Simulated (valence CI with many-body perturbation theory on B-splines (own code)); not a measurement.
# E1 transitions of Fm¹⁹⁺

Computed by configuration interaction combined with many-body perturbation theory (CI+MBPT): three valence electrons over a frozen Dirac-Fock core [Xe] 4f14 5d10, a basis of 7 s, 7 p, 7 d, 7 f, 4 g, 2 h functions for each j, with the one-electron correlation potential Σ1, the two-electron term Σ2, the three-electron term Σ3, Breit, model QED; selected CI, second order for the rest, scaled by the run's own slope (own B-spline code, finite nucleus).

No measured spectrum was set against this ion. As an estimate, terms of the open shell hold to a few per cent of their energy, and close levels can change places; configurations with another count of f electrons can be misplaced by thousands of cm⁻¹. Excitations out of the core, of the other parity, are not computed and may begin above about 115 eV (a cautious bound); beyond it only levels of the ground parity were kept, without lifetimes.

Lines 51 to 100 of 533 in falling wavelength, among levels below 925110 cm⁻¹, chosen from the strongest by gf and those to the six lowest levels. Wavelengths and rates use the calculated energies, so an error of 4000 cm⁻¹ moves a line at 37.89 nm by 1.5 % and its rate by three times that or more. Electric multipoles are in the length gauge, E1 and E2 with the static RPA response of the core. Weak lines are less certain than strong ones. Lines between different terms over intervals too small for the method are left out, as are lines whose strength nearly cancels. Where a level lies close to another of its J and parity, the split of strength between their lines is uncertain. The highest levels of a list are the least certain.

Levels are named by their leading jj configuration (3d3/2^4 stands for four electrons in 3d with j = 3/2), which in mixed levels can hold well under half, so a name can repeat and another be missing. Letters in brackets count levels of one name in rising energy.

| λ vac (nm) | Upper | Lower | A (s⁻¹) | log gf | Branch % |
| --- | --- | --- | --- | --- | --- |
| 37.89 | (5f5/2 5f7/2 6p1/2) J=11/2 [b] | (5f7/2^2 6s) J=11/2 | 2.60e+09 | -0.17 | 28.4 |
| 37.87 | (5f5/2 5f7/2 6p1/2) J=3/2 [b] | (5f5/2 5f7/2 6s) J=1/2 | 2.20e+09 | -0.72 | 23.4 |
| 37.85 | (5f7/2^2 6p1/2) J=5/2 | (5f7/2^2 6s) J=3/2 | 3.89e+09 | -0.30 | 42.8 |
| 37.84 | (5f7/2 6s 6p1/2) J=7/2 [b] | (5f7/2 6s^2) J=7/2 | 4.06e+09 | -0.16 | 94.5 |
| 37.84 | (5f5/2 5f7/2 6p1/2) J=11/2 [a] | (5f5/2 5f7/2 6s) J=9/2 [a] | 1.73e+09 | -0.35 | 20.2 |
| 37.81 | (5f5/2 5f7/2 6p1/2) J=9/2 [a] | (5f5/2 5f7/2 6s) J=9/2 [a] | 2.84e+09 | -0.22 | 32.8 |
| 37.66 | (5f7/2^2 6p1/2) J=9/2 | (5f7/2^2 6s) J=7/2 | 4.37e+09 | -0.03 | 48.4 |
| 37.64 | (5f5/2 5f7/2^2) J=5/2 [c] | (5f5/2 5f7/2 6s) J=5/2 [b] | 9.42e+08 | -0.92 | 35.9 |
| 37.60 | (5f5/2 5f7/2 6p1/2) J=5/2 [b] | (5f5/2 5f7/2 6s) J=3/2 [b] | 8.52e+08 | -0.97 | 12.6 |
| 37.60 | (5f5/2 5f7/2 6p1/2) J=9/2 [b] | (5f5/2 5f7/2 6s) J=7/2 [b] | 1.96e+09 | -0.38 | 21.7 |
| 37.58 | (5f5/2 5f7/2^2) J=5/2 [c] | (5f5/2 5f7/2 6s) J=3/2 [a] | 7.55e+08 | -1.02 | 28.8 |
| 37.50 | (5f5/2^2 6p1/2) J=5/2 | (5f5/2^2 6s) J=3/2 | 4.70e+09 | -0.23 | 58.1 |
| 37.49 | (5f7/2 6s 6p1/2) J=7/2 [a] | (5f5/2 6s^2) J=5/2 | 2.16e+08 | -1.44 | 35.9 |
| 37.42 | (5f5/2 5f7/2 6p1/2) J=7/2 [a] | (5f5/2 5f7/2 6s) J=7/2 [a] | 2.99e+09 | -0.30 | 35.1 |
| 37.41 | (5f7/2^2 6p1/2) J=13/2 | (5f7/2^2 6s) J=11/2 | 4.49e+09 | 0.12 | 49.6 |
| 37.41 | (5f5/2^2 6p1/2) J=7/2 | (5f5/2^2 6s) J=9/2 | 3.71e+09 | -0.21 | 63.1 |
| 37.36 | (5f5/2 5f7/2 6p1/2) J=7/2 [a] | (5f5/2 5f7/2 6s) J=9/2 [a] | 1.63e+09 | -0.56 | 19.1 |
| 37.30 | (5f5/2 5f7/2 6p1/2) J=11/2 [a] | (5f5/2 5f7/2 6s) J=11/2 [a] | 3.69e+09 | -0.03 | 42.9 |
| 37.28 | (5f5/2 5f7/2 6p1/2) J=9/2 [a] | (5f5/2 5f7/2 6s) J=11/2 [a] | 3.72e+09 | -0.11 | 42.9 |
| 37.27 | (5f5/2 5f7/2 6p1/2) J=1/2 | (5f5/2 5f7/2 6s) J=3/2 [a] | 2.93e+09 | -0.91 | 34.1 |
| 37.27 | (5f5/2^2 6p1/2) J=1/2 | (5f5/2^2 6s) J=1/2 | 7.85e+09 | -0.49 | 89.9 |
| 37.24 | (5f7/2^2 6p1/2) J=3/2 | (5f5/2 6s 6p1/2) J=5/2 [a] | 1.83e+09 | -0.82 | 19.7 |
| 37.23 | (5f5/2 5f7/2 6p1/2) J=9/2 [b] | (5f5/2 5f7/2 6s) J=9/2 [b] | 2.64e+09 | -0.26 | 29.2 |
| 37.22 | (5f5/2 5f7/2 6p1/2) J=11/2 [b] | (5f7/2^2 6s) J=13/2 | 5.74e+09 | 0.16 | 62.7 |
| 37.21 | (5f7/2 6p1/2 6p3/2) J=5/2 [a] | (5f7/2 6s 6p3/2) J=5/2 [a] | 1.24e+09 | -0.81 | 1.7 |
| 37.13 | (5f5/2 5f7/2 6p1/2) J=7/2 [b] | (5f5/2 5f7/2 6s) J=7/2 [b] | 2.30e+09 | -0.42 | 25.4 |
| 37.08 | (5f7/2^2 6p1/2) J=7/2 | (5f7/2^2 6s) J=9/2 | 6.64e+09 | 0.04 | 73.2 |
| 37.05 | (5f5/2 5f7/2 6p1/2) J=7/2 [b] | (5f5/2 5f7/2 6s) J=5/2 [a] | 1.77e+09 | -0.53 | 19.6 |
| 36.99 | (6p1/2^2 6p3/2) J=3/2 | (6s 6p1/2 6p3/2) J=1/2 | 1.80e+09 | -0.83 | 2.6 |
| 36.94 | (5f7/2^2 6p1/2) J=1/2 | (5f7/2^2 6s) J=1/2 | 8.91e+09 | -0.44 | 95.1 |
| 36.92 | (6s 6p1/2^2) J=1/2 | (6s^2 6p1/2) J=1/2 | 6.66e+09 | -0.57 | 100.0 |
| 36.92 | (6p1/2^2 6p3/2) J=3/2 | (6s 6p1/2 6p3/2) J=3/2 [b] | 3.11e+09 | -0.59 | 4.5 |
| 36.88 | (5f5/2 5f7/2 6p1/2) J=5/2 [a] | (5f5/2 5f7/2 6s) J=7/2 [a] | 4.08e+09 | -0.30 | 48.9 |
| 36.84 | (5f5/2^2 6p1/2) J=3/2 | (5f5/2^2 6s) J=5/2 | 6.16e+09 | -0.30 | 72.3 |
| 36.82 | (5f7/2^2 6p1/2) J=5/2 | (5f5/2 6s 6p1/2) J=5/2 [a] | 1.00e+09 | -0.91 | 11.0 |
| 36.81 | (5f5/2 5f7/2 6p1/2) J=13/2 | (5f5/2 5f7/2 6s) J=13/2 | 3.90e+09 | 0.04 | 45.0 |
| 36.80 | (5f5/2 6p1/2 6p3/2) J=5/2 [a] | (5f5/2 6s 6p3/2) J=3/2 [a] | 1.16e+09 | -0.85 | 1.3 |
| 36.77 | (5f5/2 5f7/2 6p1/2) J=7/2 [b] | (5f5/2 5f7/2 6s) J=9/2 [b] | 1.26e+09 | -0.69 | 14.0 |
| 36.76 | (5f7/2^2 6p1/2) J=13/2 | (5f7/2^2 6s) J=13/2 | 3.80e+09 | 0.03 | 41.9 |
| 36.73 | (5f7/2^2 6p1/2) J=3/2 | (5f7/2^2 6s) J=5/2 | 5.75e+09 | -0.33 | 62.1 |
| 36.61 | (5f5/2 5f7/2 6p1/2) J=5/2 [b] | (5f5/2 5f7/2 6s) J=5/2 [b] | 2.57e+09 | -0.51 | 38.1 |
| 36.56 | (5f5/2 5f7/2 6p1/2) J=5/2 [b] | (5f5/2 5f7/2 6s) J=3/2 [a] | 1.96e+09 | -0.63 | 29.0 |
| 36.49 | (5f5/2^2 6p1/2) J=7/2 | (5f5/2^2 6s) J=7/2 | 1.86e+09 | -0.53 | 31.7 |
| 36.44 | (5f7/2^3) J=5/2 | (5f5/2^2 6s) J=3/2 | 5.15e+07 | -2.21 | 9.3 |
| 36.42 | (5f7/2^2 6p1/2) J=11/2 | (5f5/2 5f7/2 6s) J=13/2 | 6.35e+09 | 0.18 | 69.2 |
| 36.41 | (5f5/2 6p1/2 6p3/2) J=3/2 [a] | (5f5/2 6s 6p3/2) J=1/2 | 1.91e+09 | -0.82 | 2.1 |
| 36.40 | (5f7/2 6p1/2 6p3/2) J=7/2 [b] | (5f7/2 6s 6p3/2) J=5/2 [a] | 1.44e+09 | -0.64 | 2.6 |
| 36.37 | (5f5/2 5f7/2 6p1/2) J=3/2 [b] | (5f5/2 5f7/2 6s) J=3/2 [b] | 3.42e+09 | -0.57 | 36.3 |
| 36.32 | (5f7/2^2 6p1/2) J=5/2 | (5f7/2^2 6s) J=5/2 | 2.98e+09 | -0.45 | 32.7 |
| 36.29 | (5f7/2^2 6p1/2) J=9/2 | (5f7/2^2 6s) J=9/2 | 3.70e+09 | -0.14 | 40.9 |

(1) How does gf follow from A for the line at 36.40 nm?

Results:

(1) gf = 1.4992 × (2J+1)_upper × A / σ², with σ = 274700 cm⁻¹ and 2J+1 = 8: gf = 0.229.

Timing: the run behind this needed 1.9 min (wall time) on one thread of Intel Xeon at 2.3 GHz. The host was shared with other jobs.
